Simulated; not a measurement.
Species: Mc. Configuration: [Rn] 5f14 6d10 7s2 7p3 (a chosen configuration; the ground configuration is not known). All-electron calculation, scalar-relativistic Kohn-Sham, PBE, spin-unpolarised, spherical densities, finite nucleus; Fermi nuclear charge, rms radius 6.1 fm (estimated from 0.836 A^(1/3) + 0.57 fm); hard spherical wall at 8 bohr. Program: a radial shooting solver on a logarithmic mesh with Libxc functionals.

Radial electron density D(r) = 4 pi r^2 rho(r):

r (bohr),D(r) (e/bohr)
0.0005082,41.79
0.0006943,57.36
0.0009486,77.00
0.001296,100.6
0.00177,127.1
0.002419,153.6
0.003304,175.1
0.004514,185.6
0.006167,180.5
0.008425,163.7
0.01151,152.3
0.01572,169.2
0.02148,214.7
0.02935,243.7
0.04009,217.2
0.05477,192.5
0.07483,231.5
0.1022,228.3
0.1397,169.2
0.1908,188.7
0.2607,150.2
0.3533,81.87
0.4826,82.36
0.6593,56.24
0.9007,31.19
1.231,18.82
1.681,9.313
2.297,3.946
3.138,1.589
4.286,0.5553
5.856,0.1085

D(r) has 5 maxima, at r = 0.00477, 0.0296, 0.0871, 0.203, 0.467 bohr, and minima at 0.0116, 0.0530, 0.148, 0.386 bohr, inside which lie 1.77, 10.48, 30.18, 62.89 electrons.

Time and hardware: the run behind this took 0.22 s (wall time) on one thread (processor not recorded).
